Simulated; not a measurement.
`O/C=C(\F)[TeH]` + `C[SiH](N)[GaH2]` → `N[SiH]([GaH2])[TeH]` + `C/C(F)=C\O`  (formal exchange of groups at a Te–C bond)

Calculated with an electronic-structure code (gas phase, PBE0-D4/def2-TZVP geometries, no zero-point term in ΔE). CCSD(T)/CBS adds triple-zeta CCSD(T) − MP2 to the extrapolated MP2 energy (def2 sets, frozen cores). Double bonds are as drawn, so ΔE can hold a change between cis and trans. Elements past krypton have def2 core potentials. For Ga, Te outer-core shells are correlated without core-valence functions, which leaves a few kJ/mol of doubt a bond. Scalar relativity is left out up to krypton. Each species was taken in one conformer, which may not be the lowest. Close contacts that the SMILES don't draw, and that count in the energies: Te···Ga 2.88 Å in `N[SiH]([GaH2])[TeH]`.

```
              species  CCSD(T)/def2-TZVPP energy (Eh)
     `O/C=C(\F)[TeH]`                      -520.14360
    `C[SiH](N)[GaH2]`                     -2310.05340
`N[SiH]([GaH2])[TeH]`                     -2538.28247
         `C/C(F)=C\O`                      -291.94857
```

(1) Work out ΔE.

Largest T1 diagnostic among the species: 0.013.

Results:

(1) ΔE = (-2538.28247) + (-291.94857) − (-520.14360) − (-2310.05340) = -0.03404 Eh = -89.4 kJ/mol. CCSD(T)/CBS gives -95.1 kJ/mol.

The D4 term adds −3.9 kJ/mol with B3LYP and −2.1 kJ/mol with PBE0; it sums over pairs of atoms, weighted by their polarisabilities, and B3LYP, whose exchange is more repulsive, gets the larger term. In def2-TZVPP, CCSD(T) changes the Hartree–Fock value by −13.0 kJ/mol (the triples alone add −3.3 kJ/mol) and MP2 changes it by −17.4 kJ/mol.

B3LYP here is the variant with VWN-RPA as its local correlation; programs differ in this.

Wall-clock times of runs on species here (8 to 12 atoms): PBE0-D4/def2-TZVPP single point (4 runs), 1.5 to 4.2 s each; PBE0-D4/def2-TZVP relaxation (4 runs), 12 to 64 s each; PBE0-D4/def2-TZVP vibrational analysis (3 runs), 97 s to 2.8 min each; CCSD(T)/def2-TZVPP single point (4 runs), 75 s to 3.9 min each. They ran on 4 threads of various Arm Neoverse and Intel Xeon processors. The hosts were shared, and the program was a development build.
